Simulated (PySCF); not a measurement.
Point-charge models of `[S](C)[Mg][CH3]` (MgMe(SMe)) against its computed dipole.

Coordinates (PBE0-D3(BJ)/def2-SVP, Å) and charges (e) from the PBE0/pcSseg-1 density (PySCF):

| atom | x | y | z | Mulliken | IAO | Hirshfeld | ESP-fitted |
| --- | --- | --- | --- | --- | --- | --- | --- |
| Mg1 | 0.323 | -0.809 | 0.227 | +0.9985 | +1.3637 | +0.6208 | +0.9274 |
| C2 | 0.516 | -1.277 | 2.252 | -0.8870 | -1.0297 | -0.3309 | -0.9136 |
| H3 | -0.461 | -1.305 | 2.763 | +0.1299 | +0.1337 | +0.0111 | +0.1591 |
| H4 | 1.142 | -0.542 | 2.786 | +0.1295 | +0.1336 | +0.0111 | +0.1590 |
| H5 | 0.985 | -2.265 | 2.393 | +0.1309 | +0.1339 | +0.0118 | +0.1655 |
| S6 | 0.116 | -0.341 | -2.034 | -0.5498 | -0.6935 | -0.3075 | -0.5900 |
| C7 | -0.549 | 1.366 | -2.070 | -0.3835 | -0.4866 | -0.1308 | -0.2863 |
| H8 | -1.462 | 1.478 | -1.467 | +0.1334 | +0.1394 | +0.0345 | +0.0949 |
| H9 | -0.807 | 1.592 | -3.113 | +0.1572 | +0.1616 | +0.0449 | +0.1802 |
| H10 | 0.197 | 2.103 | -1.738 | +0.1409 | +0.1439 | +0.0351 | +0.1038 |

Task: Form Σ q r in debye for every column and set it beside the full dipole.

Result: The full density gives (-0.33, 0.91, 1.67) D, 1.93 D in size; dipole vectors point from the negative to the positive end.

```
    scheme     μx     μy    μz  size (D)  share of the full size (%)  angle to the full dipole (°)
  Mulliken  -0.32   0.94  1.17      1.54                          80                            10
       IAO   0.06   0.00  2.46      2.46                         128                            31
 Hirshfeld   0.02  -0.02  0.63      0.63                          33                            33
ESP-fitted  -0.37   0.98  1.65      1.95                         101                             2
```

Task: Which set comes closest?

Result: Length of the difference vector: ESP-fitted 0.08 D, Mulliken 0.50 D, IAO 1.27 D, Hirshfeld 1.44 D. Closest: ESP-fitted. 

Task: What is left for the Hirshfeld atoms' own dipoles?

Result: The shares of the density sum to the whole, so what Σ q r misses lies in dipoles about the nuclei. The atomic dipoles sum to (-0.33, 0.91, 1.67) − (0.02, -0.02, 0.63) = (-0.35, 0.93, 1.04) D, 1.44 D in size.

Task: With the origin at the mean of the coordinates, (0.000, 0.000, 0.000) Å, which are the largest single terms, by size, of the Mulliken dipole along the direction of the full one?

Result: C2 -5.38, S6 +5.13, C7 +1.95, H9 -1.37, H4 +1.22 D; all 10 atoms together +1.51 D. The single terms depend on the origin, their sum doesn't.

Task: Give the size of the full dipole in other units.

Result: 1.93 D = 0.758 au = 0.401 e·Å = 6.43 × 10⁻³⁰ C·m.

Geometry: PBE0-D3(BJ)/def2-SVP; no solvent, vibrations or thermal averaging.

Run time: the PBE0/pcSseg-1 NMR shielding run behind this (10 atoms in its input) took 11 s (wall time) on one thread (processor not recorded).
